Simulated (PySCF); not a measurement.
Gas-phase reaction: 4 Zn + 4 H + C₄H₈ (1-butene) → 4 ZnCH₃

Energies from PySCF, thermal terms from the rigid-rotor harmonic-oscillator model, ideal gas at 1 bar. S°(298 K) at PBE0/def2-TZVP differs from the NASA 1993 table for C₄H₈ (1-butene) (-15 J/mol/K); whether the harmonic model or the table's entry is off was not settled. † marks an energy on the PBE0/def2-TZVP geometry and frequencies; other levels use their own. MP2 freezes the core. Open shells (unrestricted): H (multiplicity 2), ZnCH₃ (multiplicity 2); the rest are closed-shell singlets. Zn: all electrons, no relativistic terms. ZnCH₃: computed as isolated molecules; such fragments, hydroxides, amides, oligomers or adducts are transient or little studied in the gas. MP2 isn't extrapolated to the basis-set limit; its ΔH°(298 K) is -521.4 kJ in def2-SVP and -559.2 kJ in def2-TZVPP. The harmonic model lacks anharmonicity and excited electronic states, which grow with temperature; levels with a mode under 35 cm⁻¹ are left out. Internal rotation in C₄H₈ (1-butene) is treated as a harmonic vibration of one conformer, which makes the entropy rough.

```json
[
 {"level": "BLYP/def2-TZVP†", "ΔE electronic, kJ": "-560", "ΔH°(298 K), kJ": "-506", "ΔS°(298 K), J/K": "-378", "ΔG°(1800 K), kJ": "248"},
 {"level": "MP2/def2-SVP†", "ΔE electronic, kJ": "-575", "ΔH°(298 K), kJ": "-521", "ΔS°(298 K), J/K": "-378", "ΔG°(1800 K), kJ": "233"},
 {"level": "PBE/def2-SVP", "ΔE electronic, kJ": "-632", "ΔH°(298 K), kJ": "-580", "ΔS°(298 K), J/K": "-376", "ΔG°(1800 K), kJ": "171"},
 {"level": "PBE0/def2-QZVP†", "ΔE electronic, kJ": "-642", "ΔH°(298 K), kJ": "-588", "ΔS°(298 K), J/K": "-378", "ΔG°(1800 K), kJ": "166"},
 {"level": "PBE0/def2-SVP†", "ΔE electronic, kJ": "-634", "ΔH°(298 K), kJ": "-581", "ΔS°(298 K), J/K": "-378", "ΔG°(1800 K), kJ": "174"},
 {"level": "r2SCAN/def2-TZVP†", "ΔE electronic, kJ": "-693", "ΔH°(298 K), kJ": "-639", "ΔS°(298 K), J/K": "-378", "ΔG°(1800 K), kJ": "115"},
 {"level": "ωB97M-V/def2-TZVP†", "ΔE electronic, kJ": "-609", "ΔH°(298 K), kJ": "-556", "ΔS°(298 K), J/K": "-378", "ΔG°(1800 K), kJ": "199"}
]
```
ΔH° is lowest at r2SCAN/def2-TZVP† and highest at BLYP/def2-TZVP†. No reference value is set beside these.
